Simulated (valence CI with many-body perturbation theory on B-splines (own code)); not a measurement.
# Questions on Ds95+

Computed by valence CI with perturbative core correlation (CI+MBPT): five valence electrons over a frozen Dirac-Fock core [Ne], a basis of 9 s, 9 p, 8 d, 6 f, 3 g, 1 h functions for each j, with the one-electron correlation potential Σ1, the two-electron term Σ2, the three-electron term Σ3, Breit, model QED; selected CI, second order for the rest, scaled by the run's own slope (own B-spline code, finite nucleus).

No measured spectrum was set against this ion. As an estimate, large intervals hold to a few tenths of a per cent, small ones and those within an open d or f shell to about a per cent. Among the levels kept, up to 1300 cm⁻¹ of a level comes from second order outside the variational space, and about a tenth of that is noise between levels of different J, which matters for small intervals.

Levels are named by their leading jj configuration (3d3/2^4 stands for four electrons in 3d with j = 3/2), which in mixed levels can hold well under half, so a name can repeat and another be missing.

Rates and lifetimes use the calculated energies. Strong lines usually hold to 10 to 20 %, long lifetimes can be off by a factor of two.

Problem. What is the ground level?

Solution. (3s^2 3p1/2^2 3p3/2) J=3/2, composition 50 % 3s2.3p3 2P° + 28 % 3s2.3p3 2D° + 23 % 3s2.3p3 4S°, g = 1.305.

Problem. Among levels below 3743.3 eV, which E1 lines absorb most strongly from the ground level?

Solution. to (3s^2 3p1/2 3p3/2 3d3/2) J=3/2 at 0.3929 nm, f = 0.787; to (3s^2 3p1/2 3p3/2 3d3/2) J=5/2 at 0.3972 nm, f = 0.533; to (3s^2 3p1/2 3p3/2 3d3/2) J=1/2 at 0.3939 nm, f = 0.263.

Problem. How well does LS coupling describe the low levels?

Solution. Among the lowest 20 levels the leading LS term, summed over configurations, holds 48 % on average. For single configurations the figures are 45 % in LS and 89 % in jj coupling. Terms mix most in the J = 7/2 level at 3400.9 eV, where the leading one holds 29 %.

Problem. What is the ionisation energy?

Solution. 15463 eV; NIST lists 15500 ± 400 eV (theoretical).

Problem. What are the static dipole polarisabilities of the lowest levels?

Solution. (3s^2 3p1/2^2 3p3/2) J=3/2 0.000290 (tensor 1.5e-05) bohr³, of which the core gives 6.79e-06.

Problem. Name the longest-lived excited levels whose lifetime is computed, and their main decay.

Solution. (3s^2 3p1/2 3p3/2 3d5/2) J=9/2 at 3565.0 eV lives 79.4 ps, mostly by E2 to (3s^2 3p1/2^2 3d5/2) J=5/2; (3s^2 3p1/2 3p3/2 3d3/2) J=7/2 at 3061.7 eV lives 47.6 ps, mostly by E2 to (3s^2 3p1/2^2 3d3/2) J=3/2; (3s^2 3p1/2^2 3d3/2) J=3/2 at 386.6 eV lives 30.8 ps, mostly by E1 to (3s^2 3p1/2^2 3p3/2) J=3/2.

Problem. Where does the other parity begin?

Solution. At (3s^2 3p1/2^2 3d3/2) J=3/2, 386.6 eV.

Time and hardware: the calculation behind this took 28 s of wall time on one thread of Intel Xeon 6975P-C (Granite Rapids). The host was shared with other jobs.
